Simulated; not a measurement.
Total energies of cis-[Mn(NCS)2(H2O)4]+ (C2H8MnN2O4S2⁺) from the program at PBE-D4/def2-TZVP, gas phase (1 Eh = 27.2114 eV = 2625.5 kJ/mol). The reference geometry is relaxed at PBE-D4/def2-SVP.

Cartesian coordinates in Å:
```
Mn 0.1490 -0.2660 -0.1391
N 0.5021 0.6342 1.4317
C 0.1330 1.3632 2.3395
S -0.2720 2.3061 3.5469
O -0.0265 -1.4337 -1.8645
H -0.7847 -1.0839 -2.3798
H -0.2477 -2.3714 -1.6837
N -1.3021 0.7228 -0.7121
C -1.9234 1.7747 -0.6885
S -2.7851 3.1039 -0.7051
O 1.7402 -1.5540 0.2890
H 2.1291 -1.2715 1.1442
H 2.4742 -1.5027 -0.3585
O -1.1128 -1.5560 0.7529
H -2.0092 -1.1662 0.6467
H -0.9753 -1.6273 1.7217
O 1.4723 0.9141 -1.0911
H 1.7650 1.5792 -0.4290
H 1.0737 1.4345 -1.8211
```

| state | geometry | energy (Eh) |
| --- | --- | --- |
| charge 1 triplet | reference | -2437.85994 |
| charge 2 quartet | reference | -2437.47209 |
| charge 1 quintet | relaxed at PBE-D4/def2-SVP | -2437.88906 |

Single mean-field runs in def2-TZVP are fitted with def2-universal-jkfit.

Problem. Work out the vertical ionisation energy to the quartet.

Solution. E(charge 2 quartet) − E(charge 1 triplet) = -2437.47209 − (-2437.85994) = 0.38785 Eh = 10.55 eV. For comparison, −ε of the highest occupied level of the spin that leaves is 8.14 eV at this level, 2.41 eV less.

Problem. Which of the charge 1 states is lowest, and how far above it are the others?

Solution. The quintet. triplet: -2437.85994 − (-2437.88906) = 0.02912 Eh = 76.5 kJ/mol.

Run times: 3 timed runs behind this (PBE-D4/def2-TZVP single point; inputs of 19 atoms) took 3.1 to 7.5 s of wall time each, on one NVIDIA H100 GPU, with 2 threads of AMD EPYC 7R13. Launch command: `dft run in.yaml --threads 2 --pin off --events-out ev --progress --plain --max-ram 22528MiB --backend cuda --devices 0, --max-vram 18GiB`. The hosts and some GPUs were shared, and the program was a development build.
